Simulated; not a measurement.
`FC([SiH3])([SiH3])[SiH3]` → `C[SiH2][SiH2][SiH2]F`  (isomerisation)

Computed with an electronic-structure code on PBE0-D4/def2-TZVP structures; ΔE is electronic, products minus reactants. CBS: MP2 limit from def2 TZ/QZ plus the TZ coupled-cluster correction, frozen cores. Functionals use def2-TZVPP. B3LYP here is the variant with VWN-RPA as its local correlation; programs differ in this. One conformer a species, not always the lowest.

```json
{"level": "PBE-D4", "ΔE (kJ/mol)": "-264.0", "difference from CCSD(T)/CBS": "0.0"}
{"level": "r2SCAN-D4", "ΔE (kJ/mol)": "-266.6", "difference from CCSD(T)/CBS": "-2.6"}
{"level": "PBE0-D4", "ΔE (kJ/mol)": "-270.5", "difference from CCSD(T)/CBS": "-6.5"}
{"level": "B3LYP-D4", "ΔE (kJ/mol)": "-256.7", "difference from CCSD(T)/CBS": "7.3"}
{"level": "ωB97X-V", "ΔE (kJ/mol)": "-256.0", "difference from CCSD(T)/CBS": "8.0"}
{"level": "ωB97M-V", "ΔE (kJ/mol)": "-248.9", "difference from CCSD(T)/CBS": "15.1"}
{"level": "B2PLYP", "ΔE (kJ/mol)": "-263.5", "difference from CCSD(T)/CBS": "0.5"}
{"level": "PBE", "ΔE (kJ/mol)": "-268.9", "difference from CCSD(T)/CBS": "-4.9"}
{"level": "r2SCAN", "ΔE (kJ/mol)": "-267.5", "difference from CCSD(T)/CBS": "-3.5"}
{"level": "PBE0", "ΔE (kJ/mol)": "-274.4", "difference from CCSD(T)/CBS": "-10.4"}
{"level": "B3LYP", "ΔE (kJ/mol)": "-264.8", "difference from CCSD(T)/CBS": "-0.8"}
{"level": "HF/def2-TZVPP", "ΔE (kJ/mol)": "-266.0", "difference from CCSD(T)/CBS": "-2.0"}
{"level": "MP2/def2-TZVPP", "ΔE (kJ/mol)": "-263.8", "difference from CCSD(T)/CBS": "0.2"}
{"level": "SCS-MP2/def2-TZVPP", "ΔE (kJ/mol)": "-257.3", "difference from CCSD(T)/CBS": "6.7"}
{"level": "CCSD/def2-TZVPP", "ΔE (kJ/mol)": "-263.4", "difference from CCSD(T)/CBS": "0.6"}
{"level": "CCSD(T)/def2-TZVPP", "ΔE (kJ/mol)": "-260.5", "difference from CCSD(T)/CBS": "3.5"}
{"level": "HF/def2-QZVPP", "ΔE (kJ/mol)": "-267.1", "difference from CCSD(T)/CBS": "-3.1"}
{"level": "MP2/def2-QZVPP", "ΔE (kJ/mol)": "-266.2", "difference from CCSD(T)/CBS": "-2.2"}
{"level": "SCS-MP2/def2-QZVPP", "ΔE (kJ/mol)": "-260.2", "difference from CCSD(T)/CBS": "3.8"}
{"level": "HF/CBS(def2)", "ΔE (kJ/mol)": "-267.3", "difference from CCSD(T)/CBS": "-3.3"}
{"level": "MP2/CBS(def2)", "ΔE (kJ/mol)": "-267.3", "difference from CCSD(T)/CBS": "-3.3"}
{"level": "CCSD/CBS(def2)", "ΔE (kJ/mol)": "-266.9", "difference from CCSD(T)/CBS": "-2.9"}
{"level": "CCSD(T)/CBS", "ΔE (kJ/mol)": "-264.0", "difference from CCSD(T)/CBS": "0"}
```

Largest T1 diagnostic among the species: 0.013.

From PBE to PBE0 (25 % exact exchange), in def2-TZVPP and without D4, ΔE moves by −5.5 kJ/mol. The D4 term adds +8.1 kJ/mol with B3LYP and +3.9 kJ/mol with PBE0; it sums over pairs of atoms, weighted by their polarisabilities, and B3LYP, whose exchange is more repulsive, gets the larger term.

CCSD(T)/CBS has its own doubt, a few kJ/mol and more with outer-core shells, so smaller differences from it don't rank the levels.

Wall times of runs on species here (14 atoms): PBE0-D4/def2-TZVPP single point (2 runs), 2.1 s each; r2SCAN-D4/def2-TZVPP single point (2 runs), 2.9 s each; B3LYP-D4/def2-TZVPP single point (2 runs), 2.4 to 3.6 s each; CCSD(T)/def2-TZVPP single point (2 runs), 5 to 7 s each; MP2/def2-QZVPP single point (2 runs), 5.5 to 7.5 s each; PBE0-D4/def2-TZVP relaxation (2 runs), 10 to 36 s each. They ran on one NVIDIA H100 GPU, with 2 threads of AMD EPYC 7R13. The hosts and some GPUs were shared with other jobs. The program was a development build.
